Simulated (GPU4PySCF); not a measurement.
Pt(MeCp)(Me)3 (C9H16Pt), SMILES c1c[c-](cc1)C.[CH3][Pt+]([CH3])[CH3] (of its parts, which are bonded in the computed structure), neutral, multiplicity 1.

The structure is a stationary point at B3LYP-D3(BJ)/def2-TZVP. The spin state was assumed, not searched. The isomer is the one that the SMILES or the coordinates give; other isomers of the formula were not compared. The def2 effective core potentials stand for the cores of Pt; spin–orbit coupling is left out.

Calculation: GPU4PySCF with ωB97X-V/def2-TZVPD.

Q: Estimate the frontier levels, gap, dipole moment and polarisability. (An estimate is asked for; the answer gives what the named calculation found.)

A: 
```json
{
  "highest_occupied_level": "-8.31 eV",
  "lowest_empty_level": "1.19 eV",
  "orbital_gap": "9.50 eV",
  "dipole_moment": "1.42 D",
  "quadrupole, principal values (traceless, Buckingham form, about the centre of nuclear charge)": "-6.25, 2.24, 4.02 D·Å",
  "mean_static_polarisability": "146.1 bohr³ (21.65 Å³)",
  "polarisability_principal_values": "128.5, 137.8, 171.9 bohr³"
}
```
